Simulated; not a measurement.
Gas-phase electronic energies from the program, PBE0-D4/def2-TZVP geometries. CCSD(T)/CBS is the MP2 limit (def2-TZVPP, def2-QZVPP) plus CCSD(T) − MP2 in def2-TZVPP, frozen cores. For Br outer-core shells are correlated without core-valence functions, which leaves a few kJ/mol of doubt a bond. Scalar relativity is left out up to krypton. Each species was taken in one conformer, which may not be the lowest.

Consider the ligand exchange at the Si–O bond: `CCO[Si](C)(F)Cl` + HBr → `C[Si](F)(Cl)Br` + `CCO`.

| species | SCS-MP2/def2-QZVPP energy (Eh) |
| --- | --- |
| `CCO[Si](C)(F)Cl` | -1042.79626 |
| HBr | -2573.60185 |
| `C[Si](F)(Cl)Br` | -3461.58430 |
| `CCO` | -154.80345 |

(1) Work out ΔE.

Largest T1 diagnostic among the species: 0.010.

Answers

(1) ΔE = (-3461.58430) + (-154.80345) − (-1042.79626) − (-2573.60185) = 0.01036 Eh = +0.28 eV. CCSD(T)/CBS gives +0.27 eV.

The D4 term adds +0.05 eV with B3LYP and +0.03 eV with PBE0; it sums over pairs of atoms, weighted by their polarisabilities, and B3LYP, whose exchange is more repulsive, gets the larger term.

B3LYP here is the variant with VWN-RPA as its local correlation; programs differ in this.

Wall-clock times of runs on species here: PBE0-D4/def2-TZVP vibrational analysis (3 runs), 3.5 s to 2.5 min each. They ran on 2 to 4 threads of AMD EPYC 7R13 (where recorded). Some shared hosts; development build.
